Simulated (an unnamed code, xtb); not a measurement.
**Relaxing a trial structure of C2H6AlFSi**

The starting geometry of this gas-phase singlet was built from a drawn formula by distance geometry and a force field; its bonds are those of `F[CH2][AlH][CH]=[SiH2]`.

```xyz
11

C    -1.0049    0.7050   -1.5078
C     0.3608   -0.2827    1.4285
Al    0.1957   -0.5608   -0.4950
F    -0.5377    1.9945   -1.4345
Si   -0.4329    0.8961    2.2501
H    -1.0148    0.3639   -2.6080
H    -2.0935    0.6542   -1.1140
H     0.9075   -1.7279   -1.2224
H     1.0356   -0.9921    1.9833
H    -1.2844    1.8414    1.5095
H    -0.2466    1.0730    3.6875
```

Where would you expect an optimisation with r2SCAN-D4/def2-SVP to take it?

It keeps its bonds, and is `F[CH2][AlH][CH]=[SiH2]`.

The energy falls by 0.37 eV over 27 steps:

```
step  E − E(last) (eV)
   1             0.371
   4             0.041
   7             0.013
  10             0.005
  13             0.002
  15             0.001
  18             0.001
  21             0.000
  24             0.000
  27             0.000
```

Final geometry (Å):

```xyz
11

C    -1.0138    0.6137   -1.5680
C     0.3639   -0.3047    1.3830
Al    0.0608   -0.6510   -0.4728
F    -1.4227    1.7389   -0.8303
Si   -0.2507    1.0431    2.2615
H    -0.4526    0.9734   -2.4551
H    -1.9218    0.1327   -1.9874
H     0.6341   -1.9410   -1.2123
H     0.9732   -1.0033    1.9767
H    -1.0983    2.1040    1.6680
H     0.0127    1.2589    3.7140
```

From the same start GFN2-xTB ends elsewhere, differing in Al3–F4 (1.93 against 2.84 Å here).

No frequencies were run, so the end isn't proven a minimum. Run with the unnamed code, 80 s on 2 threads of Arm Neoverse V2 (shared host).
